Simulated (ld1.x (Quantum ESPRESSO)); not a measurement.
LDA (PZ) TM dataset for Pu (Z = 94), scalar-relativistic all-electron reference.

ld1.x (Quantum ESPRESSO) 7.5 input, shortened:

```
&input
   title='Pu', zed=94., rel=1, dft='PZ', iswitch=3,
   config='[Rn] 5f6 6d0 7s2 7p0'
 /
 &inputp
   pseudotype=2, tm=.true., lloc=0,
   nlcc=.true.
 /
4
6P  2  1   6.00   0.00  2.55  2.55  0.0
6D  3  2   0.00   0.00  3.70  3.70  0.0
5F  4  3   6.00   0.00  1.80  1.80  0.0
7S  1  0   2.00   0.00  3.00  3.00  0.0
 &test
   configts(1)='5f6 6p6 6d0 7s2 7p0'
 /
```

All-electron outer shells of the reference configuration (LDA (PZ), scalar-relativistic, ld1.x):

```tsv
shell	level (eV)	outermost node (bohr)	outermost maximum (bohr)
5d	-106.01	0.41	0.76
6s	-49.25	0.75	1.29
6p	-22.54	0.85	1.56
7s	-4.04	1.69	3.43
5f	-2.13	0.42	0.99
6d	-1.49	1.03	2.48
7p	-1.03	2.18	5.11
```

(1) Estimate the cutoffs (Ry, on a coarse ladder) from which the occupation-weighted sum of valence levels, in a spherical-Bessel basis at the reference potential, stays within 10 and 1 mRy of its value at 400 Ry.

(2) What does a ghost test show?

(3) Which valence shell sets the plane-wave cutoff?

(4) Tests: 5f6 6p6 6d0 7s1 7p0; 5f6 6p6 6d0 7s0 7p0; 5f5 6p6 6d0 7s0 7p0; 5f6 6p6 6d0.5 7s1.5 7p0; 5f6 6p6 6d0 7s0 7p2; 5f6 6p5 6d0 7s2 7p0; 5f4 6p6 6d0 7s0 7p0. Which has the largest error in its energy relative to the reference configuration, and how large is it?

Results:

(1) 100 Ry and 110 Ry.

(2) No extra level below or beside the all-electron valence levels (p, d, f, s tested).

(3) 5f: its level needs 100 Ry to come within 1 mRy, against 21 Ry for 6p.

(4) 5f4 6p6 6d0 7s0 7p0, with -1138 meV (all-electron minus pseudo) on +76.36 eV.

Timing: the calculation behind this took 5 s on one thread (processor not recorded).
